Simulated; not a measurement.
The first iterations of a band of CH$_{7}$BClN (11 atoms, charge 0, multiplicity 1).

Theory: RKS PBE0-D4/6-31G*.

- movable images: 5
- climbing image: yes
- spring: 5.0 eV/Å²
- optimiser: quadratic models (default)
- start path: through a guess of the saddle point
- force threshold: 0.5 eV/Å
- iteration limit: 60
- end points: relaxed

Image 0:

```xyz
11
Properties=species:S:1:pos:R:3
B 0.089 0.191 0.084
H 0.209 -0.684 0.906
Cl 1.587 0.304 -1.018
H -0.940 0.172 -0.547
N 0.083 1.584 0.923
H 1.002 1.679 1.359
C -0.225 2.794 0.135
H -1.226 2.680 -0.283
H -0.174 3.693 0.754
H 0.497 2.854 -0.680
H -0.589 1.480 1.683
```

Image 6:

```xyz
11
Properties=species:S:1:pos:R:3
B 0.379 0.579 -0.829
H -0.726 0.457 2.962
Cl 1.629 -0.678 -0.953
H -0.635 0.451 -1.446
N 0.601 1.684 -0.022
H 1.477 1.761 0.480
C -0.313 2.789 0.174
H -1.218 2.612 -0.411
H -0.599 2.887 1.228
H 0.130 3.737 -0.154
H -0.411 0.467 2.288
```

| iteration | highest image above the first end (eV) | largest band force component (eV/Å) |
| --- | --- | --- |
| 1 | 5.023 | 6.642 |
| 2 | 4.451 | 4.828 |
| 3 | 2.834 | 2.599 |
| 4 | 2.571 | 1.942 |
| 5 | 2.274 | 1.166 |
| 6 | 1.986 | 0.552 |

Q: Does the band converge within its limit, and where does its top end?

A: It converged. It ended after 18 iterations with the highest image 2.110 eV above the first end. The threshold of 0.5 eV/Å is loose, so the images may lie well off the minimum-energy path. Neighbouring images differ by up to 1.8 eV, so the band resolves the path poorly. The order of the stationary point at the top wasn't checked. The orbitals stay closed-shell, which can raise the energy where a bond breaks towards radicals; this wasn't checked here.

Run time: 5.5 min on 1 thread of Arm Neoverse V1 (shared host), peak memory 0.16 GiB.
